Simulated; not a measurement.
Question: Name a neutral molecule of C, N, S, Si and H with HOMO energy (ωB97M-V/def2-TZVPP) between -9.25 and -8.95 eV and LUMO energy (PBE/def2-TZVPP) between -1.30 and -1.00 eV (PBE0-D4/def2-TZVP geometry).

Answer: `NC([SiH3])S[SiH3]` (-9.07 eV, -1.05 eV); `SC1N[SiH2]1` (-9.14 eV, -1.26 eV); `C1N[SiH2]S1` (-8.99 eV, -1.25 eV); `NC(N)([SiH3])S` (-9.03 eV, -1.09 eV). Other molecules can fit too; these were computed, each in one conformer that needn't be the lowest.

Wall-clock times of runs on species here: PBE0-D4/def2-TZVP vibrational analysis (2 runs), 2.2 to 2.7 min each. They ran on 2 threads of Arm Neoverse V1 or Arm Neoverse V2. Shared hosts; development build.
